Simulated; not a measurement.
Reading a saddle point

A first-order saddle point of Si₂H₈O₂F₂, singlet, PBE0-D4/def2-TZVP, with one imaginary mode of 1066i cm⁻¹:

```xyz
14
angstrom
Si -1.1503 -0.1321 -0.5204
Si 0.2818 -0.4699 1.6078
F -1.8845 -1.4443 -1.0922
F -2.1633 0.0210 0.7643
H -1.4407 1.1837 -1.1302
H 1.1669 0.5956 -1.2174
O 0.2349 -0.4067 -1.5980
H 0.7360 0.8047 0.2884
O 1.4848 1.3138 -0.5128
H -0.2531 0.1901 2.8208
H -0.2992 -1.8384 1.4688
H 1.7546 -0.6790 1.7529
H 0.3958 -1.3156 -1.8616
H 1.1363 2.1771 -0.7703
```

Computed with an electronic-structure code (basis: def2-TZVPP and def2-QZVPP); correlated methods freeze the cores. Extrapolation: Hartree–Fock as exp(−7.88 √X), correlation as X^−2.97.

**Question.** Which contacts change along the imaginary mode, and what lies on either side? (A judgement: the text doesn't fix the answer.)

**Answer.** The calculation gives: The step is Si₂H₄F₂ ([F][SiH]([F])[SiH3]) + H₂O + H₂O → SiH₂OF₂ ([OH][SiH]([F])[F]) + SiH₄ + H₂O, with the molecules in contact on both sides. Shortening one way: Si1–O7, Si2–H8, H6–O9; lengthening the same way: Si1–Si2, H6–O7, H8–O9.
```
   pair  one side (Å)  saddle (Å)  other side (Å)
 Si1–O7          2.64        1.78            1.62
 Si2–H8          3.33        1.89            1.48
  H6–O9          1.81        1.06            0.96
Si1–Si2          2.34        2.59            4.30
  H6–O7          0.97        1.42            2.02
  H8–O9          0.96        1.21            3.03
```

**Question.** Which side is lower, and how far does the saddle lie above each? (An estimate is asked for; the value comes from the calculation.)

**Answer.** Computed: The side with Si1–O7, Si2–H8, H6–O9 short is lower by 1.116 eV; the saddle lies 3.111 eV above it and 1.995 eV above the other (CCSD(T) at an estimated basis limit (MP2 extrapolated from triple and quadruple zeta, plus CCSD(T) − MP2 in triple zeta); electronic energies).

T1 diagnostic: at most 0.013.

Labels in which every atom is bracketed show which atoms are joined, not bond orders.

For scale, one of the runs: CCSD(T)/def2-TZVPP, 320 basis functions, launched by `dft run in.yaml --threads 4 --pin off --events-out ev --progress --plain --max-ram 41984MiB --backend cuda --devices 0, --max-vram 37GiB`. Time: 11 s of wall clock on 4 CPU threads of an AMD EPYC 7R13 and a share of one NVIDIA H100; the host was shared. Peak host memory: 0.83 GiB.
